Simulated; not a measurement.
Program: an electronic-structure code. Geometries: PBE0-D4/def2-TZVP. ΔE: electronic, gas phase. CCSD(T)/CBS is the MP2 limit (def2-TZVPP, def2-QZVPP) plus CCSD(T) − MP2 in def2-TZVPP, frozen cores. DFT in def2-TZVPP. def2 core potentials past Kr. For Sn outer-core shells are correlated without core-valence functions, which leaves a few kJ/mol of doubt a bond. Each species was taken in one conformer, which may not be the lowest.

`BO[SiH3]` + `O=C=[N][Sn]([F])([F])[F]` → `BO[SiH2]F` + `O=C=[N][SnH]([F])[F]`  (redistribution)

`BO[SiH3]`:

Cartesian coordinates in Å:
```
B -1.380 -0.731 -0.078
O -0.085 -0.601 -0.423
Si 1.080 0.498 0.005
H -1.881 0.054 0.685
H -2.000 -1.641 -0.550
H 0.516 1.499 0.947
H 1.556 1.164 -1.230
H 2.193 -0.242 0.644
```

`O=C=[N][Sn]([F])([F])[F]`:

Cartesian coordinates in Å:
```
O 2.994 0.031 -0.548
C 1.959 0.073 -0.033
N 0.922 0.132 0.589
Sn -0.974 -0.021 0.108
F -1.399 -1.731 -0.556
F -1.479 1.239 -1.197
F -2.022 0.278 1.637
```

`BO[SiH2]F`:

Z-matrix (Å, degrees):
```
Si
O 1 1.641
F 1 1.589 2 107.9
H 1 1.479 2 110.5 3 118.0
H 1 1.474 2 108.0 3 -116.7
B 2 1.352 1 132.4 3 -107.2
H 6 1.197 2 118.0 1 178.1
H 6 1.203 2 119.8 1 -2.2
```

`O=C=[N][SnH]([F])[F]`:

```xyz
7

O    -2.209    1.067    1.733
C    -1.332    0.989    0.977
N    -0.427    0.996    0.178
Sn    0.780   -0.361   -0.615
F     1.629   -1.251    0.830
F    -0.329   -1.695   -1.386
H     1.888    0.255   -1.717
```

```tsv
level	ΔE (kJ/mol)
LDA (SPW92)	-129.8
PBE-D4	-113.6
r2SCANh-D4	-124.0
BLYP	-116.1
PBE0	-121.9
r2SCANh	-124.2
HF/def2-TZVPP	-130.8
HF/CBS(def2)	-128.2
```

Task: What does CCSD(T)/CBS give? (Best estimate.)

Result: The calculation gave: -121.6 kJ/mol. The listed levels differ from it by -8.2, 8.0, -2.4, 5.5, -0.3, -2.6, -9.2, -6.6 kJ/mol.

Largest T1 diagnostic among the species: 0.016.

Leaving LDA and LC-ωPBE aside and taking each functional with its dispersion term where it has one, the values, not all of them listed here, spread over 21.0 kJ/mol, from BHLYP-D4 to revPBE-D4. LDA lies −15.7 kJ/mol from PBE without D4. From PBE to PBE0 (25 % exact exchange), in def2-TZVPP and without D4, ΔE moves by −7.8 kJ/mol. At CCSD(T), def2-SVP lies +11.8 kJ/mol from the extrapolated value and def2-TZVPP −2.9 kJ/mol.

CCSD(T)/CBS has its own doubt, a few kJ/mol and more with outer-core shells, so smaller differences from it don't rank the levels.

Wall-clock times of runs on species here (7 to 8 atoms): revPBE-D4/def2-TZVPP single point (4 runs), 0.8 to 2.2 s each on 2 to 4 threads; LC-wPBE/def2-TZVPP single point (4 runs), 0.95 to 3.2 s each on 2 to 4 threads; BHLYP-D4/def2-TZVPP single point (4 runs), 1 to 3.6 s each on 2 to 4 threads; CCSD(T)/def2-SVP single point (4 runs), 0.6 to 13 s each on 2 to 4 threads; PBE0-D4/def2-TZVP relaxation (4 runs), 10 to 32 s each on 2 to 4 threads, plus one NVIDIA H100 GPU for one of the runs; PBE0-D4/def2-TZVP vibrational analysis (4 runs), 25 s to 2.2 min each on 2 to 4 threads, plus one NVIDIA H100 GPU for one of the runs. They ran on various AMD EPYC and Arm Neoverse processors. The hosts and some GPUs were shared, so the times are rough. The program was a development build.
